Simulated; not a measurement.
The same hydrogenolysis along the group F, Cl, Br.

Gas-phase electronic energies from the program, PBE0-D4/def2-TZVP geometries. CCSD(T)/CBS is the MP2 limit (def2-TZVPP, def2-QZVPP) plus CCSD(T) − MP2 in def2-TZVPP, frozen cores. This one scheme is used for every species. Functionals use def2-TZVPP. For Br outer-core shells are correlated without core-valence functions, which leaves a few kJ/mol of doubt a bond. Scalar relativity is left out up to krypton. One conformer a species, not always the lowest.

```csv
reaction,B97M-V (kJ/mol),CCSD(T)/def2-SVP (kJ/mol),CCSD(T)/CBS(def2) (kJ/mol)
`CN(C)[Si]F` + H₂ → `F[SiH]` + dimethylamine,130,125,134
`CN(C)[Si]Cl` + H₂ → `[SiH]Cl` + dimethylamine,119,115,126
`CN(C)[Si]Br` + H₂ → `[SiH]Br` + dimethylamine,115,111,125
```

Largest T1 diagnostic: 0.015, for `F[SiH]`.

Wall-clock times of runs on species here: PBE0-D4/def2-TZVP vibrational analysis (8 runs), 0.15 s to 3.2 min each. They ran on 2 to 4 threads of various AMD EPYC and Arm Neoverse processors (where recorded). Some shared hosts; development build.
